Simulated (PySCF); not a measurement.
# Distorted geometries of [Tl(CN)2]+

[Tl(CN)2]+ (singlet). PySCF 2.14.0, RKS BP86, Tl def2-SVP with ECP60, C def2-SVP, N def2-SVP; non-relativistic Hamiltonian with scalar-relativistic core potentials where named; density fitting; no spin-orbit coupling. Relaxed geometry:

```xyz
5

Tl    0.0000    0.0000    0.6819
C     2.0531    0.0000    0.6830
N     3.2298    0.0000    0.6862
C    -2.0531    0.0000    0.6830
N    -3.2298    0.0000    0.6862
```

Q: Order these distorted geometries by energy above the relaxed one, lowest first.
A.
```xyz
5

Tl   -0.0701    0.0717    0.6752
C     2.0934   -0.0236    0.5961
N     3.1263    0.1331    0.7885
C    -1.9623    0.0000    0.7009
N    -3.1874   -0.1811    0.6597
```
B.
```xyz
5

Tl    0.0173    0.1230    0.5231
C     2.1194   -0.0302    0.8249
N     3.3133   -0.1157    0.6015
C    -2.1620   -0.0436    0.5685
N    -3.2880    0.0665    0.9024
```
C.
```xyz
5

Tl    0.1533   -0.1074    0.7030
C     1.9994   -0.0070    0.5974
N     3.0612    0.0876    0.7579
C    -2.0071   -0.0703    0.5944
N    -3.2068    0.0971    0.7677
```

A: B (0.35 eV), C (1.41 eV), A (1.57 eV).

Q: Which forces (eV/Å) act in the one that lies 0.35 eV up?

A: 
```
Tl  -0.69 -0.52  0.46
C    2.99 -0.03 -1.24
N   -3.63  0.23  0.88
C    1.26  0.46  0.07
N    0.07 -0.15 -0.16
```
Forces carry noise of the integration grid, about 0.01 to 0.03 eV/Å.

Cost: 4 timed runs behind this (inputs of 5 atoms) took 2.3 to 32 s of wall time each, on 2 threads of Arm Neoverse V1. The hosts were shared with other jobs, which can slow a run.
